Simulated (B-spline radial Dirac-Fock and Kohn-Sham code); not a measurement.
## Ac⁶⁺: non-radiative channels of the 4d3/2 vacancy

System: actinium as Ac⁶⁺, configuration [Xe] 4f14 5d10 6s2 6p3.

The computed values come from a B-spline atomic structure program: one-electron (LDA, Dirac) transition rates at Dirac-Fock energies. Kinetic energies are configuration averages from the vacuum level; the two-hole energies are estimated from single-hole states.

```tsv
transition	kinetic energy (eV)	width (meV)	share (%)
N4-N6O2	–	636	12.7
N4-N7O2	–	103	2.1
N4-N6O3	88.91	816	16.4
N4-N7O3	97.60	52.1	1.0
N4-N6O4	183.1	789	15.8
N4-N6O5	189.6	833	16.7
N4-N7O4	191.5	855	17.1
N4-N7O5	198.4	36.6	0.7
N4-O1O4	224.1	76.8	1.5
N4-O1O5	230.7	15.5	0.3
N4-N6P1	241.2	156	3.1
N4-N6P2	260.5	61.7	1.2
N4-N6P3	269.7	78.6	1.6
N4-O2O4	–	50.4	1.0
N4-O3O4	328.1	106	2.1
N4-O4O4	420.9	65.9	1.3
N4-O4O5	427.1	130	2.6
```

A dash stands for an energy that rests on an unreliable hole state.

Coster-Kronig rates are the weakest part of this model and often come out 1.5 to 2.5 times too large. The listed channels hold 97 % of the non-radiative rate. Summed by principal shells, of 4.99 eV in all: NNO 82.5 %, NOO 10.4 %, NNP 6.3 %, NOP 0.8 %.
